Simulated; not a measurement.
Reaction (formal exchange of groups at a B–C bond): `C#CBF` + `BCl` → `FBBCl` + `C#C`

Program: an electronic-structure code. Geometries: PBE0-D4/def2-TZVP. ΔE: electronic, gas phase. CCSD(T)/CBS adds triple-zeta CCSD(T) − MP2 to the extrapolated MP2 energy (def2 sets, frozen cores). This one scheme is used for every species. Functionals use def2-TZVPP. Each species was taken in one conformer, which may not be the lowest.

```csv
level,ΔE (eV)
r2SCAN0-D4,0.83
HF/def2-SVP,0.89
```

(1) What does CCSD(T)/CBS give? (An estimate is asked.)

Largest T1 diagnostic among the species: 0.015.

Answers

(1) The program gave: +0.78 eV. The listed levels differ from it by 0.05, 0.11 eV.

At CCSD(T), def2-SVP lies +0.07 eV from the extrapolated value and def2-TZVPP +0.02 eV. Leaving LDA and LC-ωPBE aside and taking each functional with its dispersion term where it has one, the values, not all of them listed here, spread over 0.08 eV, from ωB97X-V to B2PLYP.

CCSD(T)/CBS has its own doubt, a few kJ/mol and more with outer-core shells, so smaller differences from it don't rank the levels.

Wall times of runs on species here (4 to 6 atoms): CCSD(T)/def2-SVP single point (4 runs), 0.25 to 1.1 s each; PBE0-D4/def2-TZVP vibrational analysis (4 runs), 3.1 to 37 s each. They ran on 2 threads of AMD EPYC 9B45 (where recorded). Some hosts were shared, and the program was a development build.
